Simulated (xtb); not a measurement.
Method: xtb with GFN2-xTB.

```
xtb start.xyz --ohess tight --gfn 2 --chrg 0 --uhf 0 --iterations 400

# start.xyz
6

O      1.204615    -0.232035     0.259133
C      0.137810     0.242889    -0.452157
C     -1.115921    -0.089504    -0.148358
O     -0.719164     1.188429     0.058574
H      1.898913    -0.405860    -0.399698
H     -1.406253    -0.703919     0.682505
```

Output:

```
[...]
          :  Broyden damping             0.4000000          :
          :  net charge                          0          :
          :  unpaired electrons                  0          :
          ...................................................

 iter      E             dE          RMSdq      gap      omega  full diag
   1    -13.4299145 -0.134299E+02  0.619E-05    3.68       0.0  T
   2    -13.4299145 -0.602185E-12  0.389E-05    3.68    1050.1  T
   3    -13.4299145  0.172840E-11  0.324E-05    3.68    1258.8  T

   *** convergence criteria satisfied after 3 iterations ***

         #    Occupation            Energy/Eh            Energy/eV
      -------------------------------------------------------------
         1        2.0000           -0.7733633             -21.0443
       ...           ...                  ...                  ...
         5        2.0000           -0.6146352             -16.7251
         6        2.0000           -0.5996613             -16.3176
         7        2.0000           -0.5435483             -14.7907
         8        2.0000           -0.5118130             -13.9271
         9        2.0000           -0.4970389             -13.5251
        10        2.0000           -0.4861862             -13.2298
        11        2.0000           -0.3758311             -10.2269 (HOMO)
        12                         -0.2406348              -6.5480 (LUMO)
        13                         -0.1818804              -4.9492
        14                          0.0230745               0.6279
        15                          0.1206231               3.2823
        16                          0.1772269               4.8226
       ...                                ...                  ...
        18                          0.8086714              22.0051
      -------------------------------------------------------------
                  HL-Gap            0.1351963 Eh            3.6789 eV
             Fermi-level           -0.3082330 Eh           -8.3874 eV


         :::::::::::::::::::::::::::::::::::::::::::::::::::::
         ::                     SUMMARY                     ::
         :::::::::::::::::::::::::::::::::::::::::::::::::::::
         :: total energy             -13.304655065046 Eh    ::
         :: gradient norm              0.000135241975 Eh/a0 ::
         :: HOMO-LUMO gap              3.678877218226 eV    ::
         ::.................................................::
         :: SCC energy               -13.429914516152 Eh    ::
         :: -> isotropic ES            0.043704549119 Eh    ::
         :: -> anisotropic ES         -0.001598470486 Eh    ::
         :: -> anisotropic XC         -0.000706818718 Eh    ::
         :: -> dispersion             -0.002036452405 Eh    ::
         :: repulsion energy           0.125259451105 Eh    ::
         :: add. restraining           0.000000000000 Eh    ::
         :: total charge               0.000000000000 e     ::
         :::::::::::::::::::::::::::::::::::::::::::::::::::::

           -------------------------------------------------
          |                Numerical Hessian                |
           -------------------------------------------------
step length          :   0.00500
SCC accuracy         :   0.30000
Hessian scale factor :   1.00000
frozen atoms in %    :   0.00000    0
RMS gradient         :   0.00014
estimated CPU  time      0.00 min
estimated wall time      0.00 min

writing file <hessian>.

 projected vibrational frequencies (cm⁻¹)
eigval :       -0.00    -0.00     0.00     0.00     0.00     0.00
eigval :      413.68   442.63   465.15   536.91   595.12   872.81
eigval :     1067.72  1117.40  1296.98  1867.16  3220.50  3430.84
           -------------------------------------------------
          |                Property Printout                |
           -------------------------------------------------

    * Orbital Energies and Occupations

         #    Occupation            Energy/Eh            Energy/eV
      -------------------------------------------------------------
         1        2.0000           -0.7733632             -21.0443
         2        2.0000           -0.7349631             -19.9994
         3        2.0000           -0.6830332             -18.5863
         4        2.0000           -0.6368985             -17.3309
         5        2.0000           -0.6146351             -16.7251
         6        2.0000           -0.5996612             -16.3176
         7        2.0000           -0.5435484             -14.7907
         8        2.0000           -0.5118129             -13.9271
         9        2.0000           -0.4970389             -13.5251
        10        2.0000           -0.4861863             -13.2298
        11        2.0000           -0.3758312             -10.2269 (HOMO)
        12                         -0.2406348              -6.5480 (LUMO)
        13                         -0.1818806              -4.9492
        14                          0.0230746               0.6279
        15                          0.1206232               3.2823
        16                          0.1772269               4.8226
        17                          0.3279882               8.9250
        18                          0.8086714              22.0051
      -------------------------------------------------------------
                  HL-Gap            0.1351964 Eh            3.6789 eV
             Fermi-level           -0.3082330 Eh           -8.3874 eV

     #   Z          covCN         q      C6AA      α(0)
     1   8 O        1.659    -0.323    19.407     5.947
     2   6 C        2.690     0.339    21.246     7.544
     3   6 C        2.673    -0.077    29.904     8.948
     4   8 O        1.619    -0.384    20.557     6.120
     5   1 H        0.805     0.348     0.593     1.209
     6   1 H        0.927     0.097     1.812     2.105

 Mol. C6AA /au·bohr⁶  :        443.303176
 Mol. C8AA /au·bohr⁸  :      10271.641015
 Mol. α(0) /au        :         31.872990

Wiberg/Mayer (AO) data.
largest (>0.10) Wiberg bond orders for each atom

 ---------------------------------------------------------------------------
     #   Z sym  total        # sym  WBO       # sym  WBO       # sym  WBO
 ---------------------------------------------------------------------------
     1   8 O    2.255 --     2 C    1.201     5 H    0.851     3 C    0.123
     2   6 C    3.897 --     3 C    1.599     1 O    1.201     4 O    1.080
     3   6 C    3.530 --     2 C    1.599     6 H    0.949     4 O    0.838
                             1 O    0.123
     4   8 O    2.008 --     2 C    1.080     3 C    0.838
     5   1 H    0.879 --     1 O    0.851
     6   1 H    0.991 --     3 C    0.949
 ---------------------------------------------------------------------------

Topologies differ in total number of bonds
Writing topology from bond orders to xtbtopo.mol

molecular dipole:
                 x           y           z       tot (Debye)
 q only:        0.621      -0.474      -0.101
   full:        0.746      -0.323      -0.445       2.357
molecular quadrupole (traceless):
                xx          xy          yy          xz          yz          zz
 q only:        4.322       3.275      -3.586      -1.448       0.138      -0.735
  q+dip:        6.377       4.885      -5.279      -1.010       0.789      -1.098
   full:        5.526       4.775      -4.447      -0.843       0.513      -1.078

           -------------------------------------------------
          |                Geometry Summary                 |
           -------------------------------------------------

      molecular mass/u    :       58.0361631
   center of mass at/Å    :        0.0766994       0.0961631       0.0120569
  moments of inertia/u·Å² :        0.2117985E+02   0.6079487E+02   0.8098818E+02
rotational constants/cm⁻¹ :        0.7959278E+00   0.2772871E+00   0.2081493E+00

 * 5 selected distances

     #   Z          #   Z                                           value/Å
     1   8 O        2   6 C                                       1.2911794
     2   6 C        3   6 C                                       1.3137027
     2   6 C        4   8 O                                       1.3253252 (max)
     1   8 O        5   1 H                                       0.9701844 (min)
     3   6 C        6   1 H                                       1.0627576

 * 4 distinct bonds (by element types)

   Z      Z             #   av. dist./Å        max./Å        min./Å
   1 H    6 C           1     1.0627576     1.0627576     1.0627576
   6 C    6 C           1     1.3137027     1.3137027     1.3137027
   1 H    8 O           1     0.9701844     0.9701844     0.9701844
   6 C    8 O           2     1.3082523     1.3253252     1.2911794

           -------------------------------------------------
          |               Frequency Printout                |
           -------------------------------------------------
 projected vibrational frequencies (cm⁻¹)
eigval :       -0.00    -0.00     0.00     0.00     0.00     0.00
eigval :      413.68   442.63   465.15   536.91   595.12   872.81
eigval :     1067.72  1117.40  1296.98  1867.16  3220.50  3430.84
 reduced masses (amu)
   1: 11.37   2: 14.00   3: 13.99   4: 14.38   5: 13.65   6: 14.04   7:  9.60   8:  8.80
Molecule has no symmetry elements
It seems to be the C1 point group
   9: 12.02  10:  5.20  11:  7.95  12:  3.17  13: 12.87  14:  6.41  15: 10.90  16: 11.90
  17:  2.01  18:  1.85
 IR intensities (km·mol⁻¹)
   1:  1.53   2:  0.18   3:  1.17   4:  0.96   5:  2.54   6:  1.38   7: 76.97   8: 52.37
   9: 12.35  10:180.37  11:252.34  12: 17.56  13: 65.50  14: 98.16  15:296.54  16:418.48
  17:  4.86  18: 68.35
 Raman intensities (Ä⁴*amu⁻¹)
   1:  0.00   2:  0.00   3:  0.00   4:  0.00   5:  0.00   6:  0.00   7:  0.00   8:  0.00
   9:  0.00  10:  0.00  11:  0.00  12:  0.00  13:  0.00  14:  0.00  15:  0.00  16:  0.00
  17:  0.00  18:  0.00
 output can be read by thermo (or use thermo option).
 writing <g98.out> molden fake output.
 recommended (thermochemical) frequency scaling factor: 1.0
           -------------------------------------------------
          |             Thermodynamic Functions             |
           -------------------------------------------------

c1  symmetry found (for desy threshold:  0.10E+00) used in thermo

          ...................................................
          :                      SETUP                      :
          :.................................................:
          :  # frequencies                          12      :
          :  # imaginary freq.                       0      :
          :  linear?                             false      :
          :  only rotor calc.                    false      :
          :  symmetry                               c1      :
          :  rotational number                       1      :
          :  scaling factor                  1.0000000      :
          :  rotor cutoff                   50.0000000 cm⁻¹ :
          :  imag. cutoff                  -20.0000000 cm⁻¹ :
          :.................................................:

    mode    ω/cm⁻¹     T·S(HO)/kcal·mol⁻¹    T·S(FR)/kcal·mol⁻¹   T·S(vib)
   ------------------------------------------------------------------------
   ------------------------------------------------------------------------

   temp. (K)  partition function   enthalpy   heat capacity  entropy
                                   cal/mol     cal/K/mol   cal/K/mol   J/K/mol
 298.15  VIB   1.73                  817.204      7.637      3.829
         ROT  0.247E+05              888.752      2.981     23.079
         INT  0.426E+05             1705.956     10.618     26.907
         TR   0.428E+27             1481.254      4.968     38.079
         TOT                        3187.2100    15.5864    64.9862   271.9023

       T/K    H(0)-H(T)+PV         H(T)/Eh          T*S/Eh         G(T)/Eh
   ------------------------------------------------------------------------
    298.15    0.507914E-02    0.399964E-01    0.308770E-01    0.911936E-02
   ------------------------------------------------------------------------

         :::::::::::::::::::::::::::::::::::::::::::::::::::::
         ::                  THERMODYNAMIC                  ::
         :::::::::::::::::::::::::::::::::::::::::::::::::::::
         :: total free energy         -13.295535700659 Eh   ::
         ::.................................................::
         :: total energy              -13.304655065049 Eh   ::
         :: zero point energy           0.034917267637 Eh   ::
         :: G(RRHO) w/o ZPVE           -0.025797903247 Eh   ::
         :: G(RRHO) contrib.            0.009119364390 Eh   ::
         :::::::::::::::::::::::::::::::::::::::::::::::::::::

optimized geometry written to: xtbopt.xyz

           -------------------------------------------------
          | TOTAL ENERGY              -13.304655065049 Eh   |
          | TOTAL ENTHALPY            -13.264658654956 Eh   |
          | TOTAL FREE ENERGY         -13.295535700659 Eh   |
          | GRADIENT NORM               0.000135708066 Eh/α |
          | HOMO-LUMO GAP               3.678881292051 eV   |
           -------------------------------------------------

------------------------------------------------------------------------
```

Cost: very roughly 0.10 core-seconds.
